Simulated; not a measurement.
Program: an electronic-structure code. Geometries: PBE0-D4/def2-TZVP. ΔE: electronic, gas phase. CCSD(T)/CBS is the MP2 limit (def2-TZVPP, def2-QZVPP) plus CCSD(T) − MP2 in def2-TZVPP, frozen cores. This one scheme is used for every species. Functionals use def2-TZVPP. B3LYP here is the variant with VWN-RPA as its local correlation; programs differ in this. HSE06 is defined as in plane-wave codes. def2 core potentials past Kr. For In outer-core shells are correlated without core-valence functions, which leaves a few kJ/mol of doubt a bond. Each species was taken in one conformer, which may not be the lowest.

Reaction (ligand exchange at the In–F bond): `C[O][In]([F])[SH]` + NH₃ → `C[O][In]([NH2])[SH]` + H–F

```csv
level,ΔE (kcal/mol),difference from CCSD(T)/CBS
LDA (SPW92),10.0,-0.6
PBE-D4,12.5,1.9
revPBE-D4,12.5,1.9
BLYP-D4,14.1,3.5
r2SCAN-D4,13.6,3.0
PBE0-D4,11.5,0.9
B3LYP-D4,13.2,2.6
r2SCANh-D4,13.0,2.4
r2SCAN0-D4,12.3,1.7
HSE06-D4,11.5,0.9
CAM-B3LYP-D4,13.6,3.0
ωB97X-V,13.4,2.8
ωB97M-V,12.7,2.1
B2PLYP,13.2,2.6
PBE-QIDH,11.0,0.4
PBE,13.5,2.9
revPBE,14.5,3.9
r2SCAN,13.9,3.3
PBE0,12.4,1.8
r2SCANh,13.4,2.8
r2SCAN0,12.7,2.1
HSE06,12.3,1.7
BHLYP,14.4,3.8
CAM-B3LYP,14.5,3.9
LC-ωPBE,13.8,3.2
RPA@PBE/def2-TZVPP,10.9,0.3
HF/def2-SVP,17.0,6.4
CCSD/def2-SVP,14.8,4.2
CCSD(T)/def2-SVP,14.4,3.8
HF/def2-TZVPP,15.5,4.9
MP2/def2-TZVPP,9.2,-1.4
SCS-MP2/def2-TZVPP,10.8,0.2
CCSD/def2-TZVPP,10.9,0.3
CCSD(T)/def2-TZVPP,10.4,-0.2
HF/def2-QZVPP,16.0,5.4
MP2/def2-QZVPP,9.5,-1.1
SCS-MP2/def2-QZVPP,11.1,0.5
HF/CBS(def2),16.1,5.5
MP2/CBS(def2),9.4,-1.2
CCSD/CBS(def2),11.0,0.4
CCSD(T)/CBS,10.6,0
```

Largest T1 diagnostic among the species: 0.016.

From r2SCAN to r2SCAN0 (25 % exact exchange), in def2-TZVPP and without D4, ΔE moves by −1.2 kcal/mol. Leaving LDA and LC-ωPBE aside and taking each functional with its dispersion term where it has one, the values, not all of them listed here, spread over 4.7 kcal/mol, from PBE-QIDH to B97M-V. LDA lies −3.5 kcal/mol from PBE without D4.

CCSD(T)/CBS has its own doubt, a few kJ/mol and more with outer-core shells, so smaller differences from it don't rank the levels.

Wall-clock times of runs on species here (2 to 11 atoms): BLYP-D4/def2-TZVPP single point (4 runs), 0.15 to 6 s each on 2 to 4 threads; CAM-B3LYP-D4/def2-TZVPP single point (4 runs), 0.2 to 9.5 s each on 2 to 4 threads; r2SCAN0-D4/def2-TZVPP single point (4 runs), 0.45 to 12 s each on 2 to 4 threads; wB97X-V/def2-TZVPP single point (4 runs), 0.4 to 18 s each on 2 to 4 threads; CCSD(T)/def2-QZVPP single point (2 runs), 0.75 to 10 s each on 2 threads; PBE0-D4/def2-TZVP vibrational analysis (4 runs), 1.2 s to 6.7 min each on 2 to 4 threads. They ran on AMD EPYC 7R13 or Intel Xeon at 2.8 GHz (where recorded). Some hosts were shared, and the program was a development build.
